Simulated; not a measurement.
Reactions of `[F][Ga]([F])[O][SiH3]`.

Program: an electronic-structure code. Geometries: PBE0-D4/def2-TZVP. ΔE: electronic, gas phase. CBS: MP2 limit from def2 TZ/QZ plus the TZ coupled-cluster correction, frozen cores. This one scheme is used for every species. For Br, Ga, Mg, Se outer-core shells are correlated without core-valence functions, which leaves a few kJ/mol of doubt a bond. Scalar relativity is left out up to krypton. Each species was taken in one conformer, which may not be the lowest.

Order these by ΔE at CCSD(T)/CBS, lowest first. (An estimate is asked.)
A. `[F][Ga]([F])[O][SiH3]` + HBr → `[F][Ga]([F])[Br]` + silanol
B. `[F][Ga]([F])[O][SiH3]` + `COBF` → `FBOC[SiH3]` + `[OH][Ga]([F])[F]`
C. `[F][Ga]([F])[O][SiH3]` + `CC(=O)[SeH]` → `O=C([SiH3])[SeH]` + `C[O][Ga]([F])[F]`
D. `[F][Ga]([F])[O][SiH3]` + `CO[SiH](O)Cl` → `[F][Ga]([F])[Cl]` + `CO[SiH](O)O[SiH3]`
E. `[F][Ga]([F])[O][SiH3]` + `[NH2][AlH][NH2]` → `[F][GaH][F]` + `[NH2][Al]([NH2])[O][SiH3]`
F. `[F][Ga]([F])[O][SiH3]` + `[SiH3][CH2][AlH][Cl]` → `[F][Ga]([F])[SiH3]` + `[SiH3]O[CH2][AlH][Cl]`
G. `[F][Ga]([F])[O][SiH3]` + `[MgH][Br]` → `[F][Ga]([F])[Br]` + `[MgH][O][SiH3]`
H. `[F][Ga]([F])[O][SiH3]` + `C[O][Zn][Cl]` → `[SiH3][O][Zn][Cl]` + `C[O][Ga]([F])[F]`

E (-1.11 eV), D (-0.67 eV), A (-0.55 eV), H (-0.17 eV), G (-0.04 eV), B (+1.18 eV), F (+1.50 eV), C (+2.05 eV).

Largest T1 diagnostic: 0.015, for `C[O][Zn][Cl]`.

Wall times of runs on species here (2 to 14 atoms): PBE0-D4/def2-TZVP relaxation (23 runs), 2.5 s to 2.2 min each on 2 to 4 threads, plus one NVIDIA H100 GPU for 2 of the runs; PBE0-D4/def2-TZVP vibrational analysis (18 runs), 3.5 s to 5.2 min each on 2 to 4 threads. They ran on various AMD EPYC, Arm Neoverse and Intel Xeon processors (where recorded). Some hosts and some GPUs were shared, so the times are rough. The program was a development build.
